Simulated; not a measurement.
Dynamic dipole polarisability and lines of the tellurium ion Te24+, [Ar] 3d10. All-electron calculation, scalar-relativistic Kohn-Sham, exchange-only LDA, spin-polarised, spherical densities, finite nucleus; Fermi nuclear charge, rms radius of each element as measured or else 0.836 A^(1/3) + 0.57 fm. Program: a radial shooting solver on a logarithmic mesh with Libxc functionals. Time-dependent linear response with the Hartree and adiabatic exchange-only LDA kernel, continuum included through the Sternheimer equations, no spin-orbit coupling, so fine structure and intercombination lines are absent. Lines are the poles of the dipole polarisability below minus the highest occupied eigenvalue, found on a grid refined at the orbital gaps; the lowest seven at most are given, and weak or close lines can be missed. The first line takes the name of the lowest orbital gap if no other gap lies below it; otherwise a line is named after a gap within 0.6 % of it, if that gap stands alone.

photon energy (eV),alpha (bohr^3)
0,0.01473
20.834,0.01474
104.17,0.01497
187.50,0.01554
270.84,0.01651
354.17,0.01813
437.51,0.02105
520.85,0.02835
604.18,0.02167
687.52,0.05142
770.85,-0.1482
854.19,0.009385
937.52,0.1068
1020.9,-0.002655
1104.2,0.5420
1187.5,0.01571

Lines (eV, oscillator strength): 569.35 (2.178 nm, 3d-4p), f = 0.438; 746.81 (1.660 nm, unassigned), f = 0.958; 755.89 (1.640 nm, unassigned), f = 4.43; 858.82 (1.444 nm, 3d-5p), f = 0.0455; 892.72 (1.389 nm, 3p-4d), f = 1.29; 943.55 (1.314 nm, unassigned), f = 1.81. Higher lines, where found, are left out when the end of the mesh affects them. Those listed give 73 % of the static polarisability (sum of f/w^2). Orbital energy gaps for comparison: 3d-4p 565.50 eV; 3d-4f 737.39 eV; 3p-4s 744.63 eV; 3d-5p 857.34 eV; 3p-4d 889.62 eV.

Timing: the run behind this took 9.2 s on one thread (processor not recorded).
